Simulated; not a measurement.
Reaction (ligand exchange at a B–C bond): `BC(=C)BO` + `[NH2][GaH2]` → `OB[NH][GaH2]` + `BC=C`

Isolated molecules relaxed with PBE0-D4/def2-TZVP; ΔE leaves out vibrations. CCSD(T)/CBS is the MP2 limit (def2-TZVPP, def2-QZVPP) plus CCSD(T) − MP2 in def2-TZVPP, frozen cores. Functionals use def2-TZVPP. B3LYP here is the variant with VWN-RPA as its local correlation; programs differ in this. HSE06 is defined as in plane-wave codes. For Ga outer-core shells are correlated without core-valence functions, which leaves a few kJ/mol of doubt a bond. Scalar relativity is left out up to krypton. One conformer a species, not always the lowest. Close contacts that the SMILES don't draw, and that count in the energies: Ga···O 2.21 Å in `OB[NH][GaH2]`.

```json
{"level": "PBE-D4", "ΔE (kJ/mol)": "-72.0", "difference from CCSD(T)/CBS": "8.0"}
{"level": "revPBE-D4", "ΔE (kJ/mol)": "-70.1", "difference from CCSD(T)/CBS": "9.9"}
{"level": "HSE06-D4", "ΔE (kJ/mol)": "-78.5", "difference from CCSD(T)/CBS": "1.5"}
{"level": "B2PLYP", "ΔE (kJ/mol)": "-80.3", "difference from CCSD(T)/CBS": "-0.3"}
{"level": "BLYP", "ΔE (kJ/mol)": "-70.4", "difference from CCSD(T)/CBS": "9.6"}
{"level": "B3LYP", "ΔE (kJ/mol)": "-76.8", "difference from CCSD(T)/CBS": "3.2"}
{"level": "r2SCANh", "ΔE (kJ/mol)": "-83.3", "difference from CCSD(T)/CBS": "-3.3"}
{"level": "MP2/def2-TZVPP", "ΔE (kJ/mol)": "-85.2", "difference from CCSD(T)/CBS": "-5.2"}
{"level": "CCSD/def2-TZVPP", "ΔE (kJ/mol)": "-86.0", "difference from CCSD(T)/CBS": "-6.0"}
{"level": "MP2/def2-QZVPP", "ΔE (kJ/mol)": "-81.9", "difference from CCSD(T)/CBS": "-1.9"}
{"level": "CCSD(T)/CBS", "ΔE (kJ/mol)": "-80.0", "difference from CCSD(T)/CBS": "0"}
```

Largest T1 diagnostic among the species: 0.014.

At CCSD(T), def2-SVP lies −11.9 kJ/mol from the extrapolated value and def2-TZVPP −5.0 kJ/mol. From BLYP to BHLYP (50 % exact exchange), in def2-TZVPP and without D4, ΔE moves by −13.4 kJ/mol.

CCSD(T)/CBS has its own doubt, a few kJ/mol and more with outer-core shells, so smaller differences from it don't rank the levels.

Wall times of runs on species here (6 to 11 atoms): HSE06-D4/def2-TZVPP single point, 1.6 s on 2 threads; PBE0-D4/def2-TZVPP single point (4 runs), 0.45 to 4 s each on 2 to 4 threads; CCSD(T)/def2-SVP single point (4 runs), 0.5 to 6.5 s each on 2 to 4 threads; PBE0-D4/def2-TZVP relaxation (4 runs), 2.3 to 38 s each on 2 to 4 threads; CCSD(T)/def2-QZVPP single point, 34 s on 4 threads; PBE0-D4/def2-TZVP vibrational analysis (4 runs), 11 s to 2.4 min each on 2 to 4 threads. They ran on various AMD EPYC, Arm Neoverse and Intel Xeon processors (where recorded). Some hosts were shared, so the times are rough. The program was a development build.
